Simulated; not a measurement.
Polarisability of neutral polonium, [Hg] 6p4, at imaginary frequency. All-electron calculation, scalar-relativistic Kohn-Sham, exchange-only LDA, spin-polarised, spherical densities, finite nucleus; open shells are filled with parallel spins first (spin-orbit coupling, left out, can overturn this in heavy ions); Fermi nuclear charge, rms radius 5.5628 fm. Program: a radial shooting solver on a logarithmic mesh with Libxc functionals. Response by self-consistent Sternheimer equations with the Hartree and adiabatic exchange-only LDA kernel, the relativistic mass of each level held fixed and spin-orbit coupling left out.

w (hartree)  alpha1(iw) (bohr^3)
0.00266                    53.40
0.0143                     53.24
0.0360                     52.35
0.0697                     49.74
0.118                      44.54
0.186                      36.88
0.280                      28.07
0.413                      19.75
0.605                      12.98
0.892                      8.074
1.35                       4.790
2.12                       2.658
3.59                       1.279
6.94                      0.4683
17.5                      0.1087

Static values: alpha1 = 53.41 bohr^3 (7.914 angstrom^3; uncoupled 84.86). Recommended static value: 44 bohr^3 (Schwerdtfeger and Nagle, 2023 table).

Run time: the run behind this took 6.5 s (wall time) on one thread (processor not recorded).
